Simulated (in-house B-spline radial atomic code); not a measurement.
Ionising neutral dubnium with different functionals

Computed with an all-electron radial atomic-structure program (B-spline basis): scalar-relativistic (spin-free X2C) Hamiltonian, Fermi nucleus of rms radius 5.95995 fm, spin-polarised at highest spin, spherical fractional occupations for the functionals, the average over the highest-spin determinants for Hartree-Fock. The ionisation energy is the difference of two self-consistent energies, [Rn] 5f14 6d3 7s2 → [Rn] 5f14 6d2 7s2, without Breit or QED terms; ε is the level of the shell that loses the electron (its least bound occupied spin orbital). There is no spin-orbit coupling in this Hamiltonian.

Hybrids are left out here: with spherical fractional occupations of an open shell their exact exchange keeps a self-interaction that integer-occupation calculations don't have.

```
           method          rung  ΔSCF (eV)  -ε(6d) (eV)
     Hartree-Fock  Hartree-Fock       6.13         7.16
         LDA VWN5           LDA       7.33         3.59
         LDA PW92           LDA       7.32         3.58
LDA exchange-only           LDA       6.38         2.78
              PBE           GGA       7.14         3.44
           PBEsol           GGA       7.19         3.48
             BLYP           GGA       6.91         3.19
             RPBE           GGA       7.11         3.42
             PW91           GGA       7.20         3.50
             BP86           GGA       7.27         3.55
             AM05           GGA          ?            ?
             OLYP           GGA       7.02         3.30
             TPSS      meta-GGA       7.14         3.44
             SCAN      meta-GGA       7.49         3.71
           r2SCAN      meta-GGA       7.31         3.60
            M06-L      meta-GGA          ?            ?
          revTPSS      meta-GGA       7.15         3.46
```

**Question.** What does M06-L give?

**Answer.** ΔSCF 6.93 eV, and -ε(6d) = 3.19 eV.

**Question.** What does AM05 give?

**Answer.** ΔSCF 7.17 eV, and -ε(6d) = 3.46 eV.

**Question.** How do they compare with the NIST value?

**Answer.** NIST lists 6.8 eV ± 0.5 (tabulated theory, ground level to ground level). Errors run from -0.67 to +0.69 eV; all lie within about twice that uncertainty, so the table can't rank the methods. Hartree-Fock also lacks correlation.

Timing: 17 timed runs behind this needed 0.42 to 3.1 s of wall time each (median 0.46 s), on one thread (processor not recorded).
